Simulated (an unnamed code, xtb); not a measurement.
Relaxing a trial structure of CClF2Ge+

The starting geometry of this gas-phase singlet has its atoms placed at random.

```csv
atom,x (Å),y (Å),z (Å)
C,0.3154,-0.9514,1.6013
Cl,0.2005,1.8582,0.5129
F,-0.0327,-1.5978,-0.4295
F,-0.2283,-0.0469,0.2682
Ge,-1.5406,0.3887,-0.5833
```

Task: One run relaxed it with r2SCAN-D4/def2-SVP. What is a likely outcome?

Result: It ends as a structure given below by its coordinates. Distances that change by over a tenth: Cl2–Ge5 (2.53 → 2.17 Å). Contacts that open: F4–Ge5 (1.62 → 3.08 Å). Contacts that close: C1–F3 (2.16 → 1.26 Å), C1–F4 (1.70 → 1.26 Å), C1–Ge5 (3.16 → 2.19 Å).

The energy falls by 13.47 eV over 45 steps:

```csv
step,E − E(last) (eV)
1,13.473
6,1.941
11,1.123
16,1.113
21,1.088
25,1.063
30,1.055
35,0.603
40,0.009
45,0.000
```

Final geometry (Å):

```xyz
5

C    -0.3327   -0.7630    0.2707
Cl    0.3317    1.9519    0.1537
F     0.4654   -1.3176    1.0780
F    -0.2246   -1.2309   -0.8979
Ge   -1.5254    1.0103    0.7651
```

From the same start GFN2-xTB ends elsewhere, in pieces: ClGe + CF2.

From so rough a start the end depends on the optimiser's path, so another program may land elsewhere. No frequencies were run, so the end isn't proven a minimum. Run with the unnamed code, 75 s on 1 thread of Intel(R) Xeon(R) 6975P-C (Granite Rapids) (shared host).
